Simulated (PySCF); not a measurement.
BrFH3NOSi, SMILES N[Si](O)(F)Br. Heavy atoms are numbered as in [NH2:1][Si:2]([OH:3])([F:4])[Br:5]. Hydrogens are named by the atom that carries them.

Geometry: PBE0-D3(BJ)/def2-SVP. This is a generated structure with no PubChem entry under its InChIKey; it may be hypothetical. Other conformers were not sampled.

All values below come from PBE0/def2-TZVP run with PySCF.

ESP charges are fitted to the potential on shells at 1.4 to 2.0 van der Waals radii. Atomic charges (e), one atom of each kind:

```csv
atom,IAO,Mulliken,ESP fit,Löwdin,meta-Löwdin
N1 (NH2),-0.89,-0.61,-0.93,-0.23,-0.76
Si2,1.53,0.78,0.63,-0.43,1.40
O3 (OH),-0.79,-0.49,-0.59,-0.09,-0.74
F4,-0.54,-0.30,-0.22,0.01,-0.50
Br5,-0.27,-0.22,___,0.21,-0.27
H on N1,0.29,0.25,___,0.17,0.25
H on O3,0.38,0.34,___,0.19,0.36
```

Q: What belongs in the gaps? (The exact figures need the calculation; the answer reports its results.)

A: 
- Br5, ESP fit: -0.13
- H on N1, ESP fit: 0.39
- H on O3, ESP fit: 0.46

Q: Give the Mayer and Wiberg (Löwdin basis) orders of the bonds. (The exact figures need the calculation; the answer reports its results.)

A: 
```json
[
 {"bond": "N1–Si2", "Mayer": "1.21", "Wiberg": "1.55"},
 {"bond": "Si2–O3", "Mayer": "1.26", "Wiberg": "1.70"},
 {"bond": "Si2–F4", "Mayer": "1.12", "Wiberg": "1.68"},
 {"bond": "Si2–Br5", "Mayer": "1.15", "Wiberg": "1.75"}
]
```
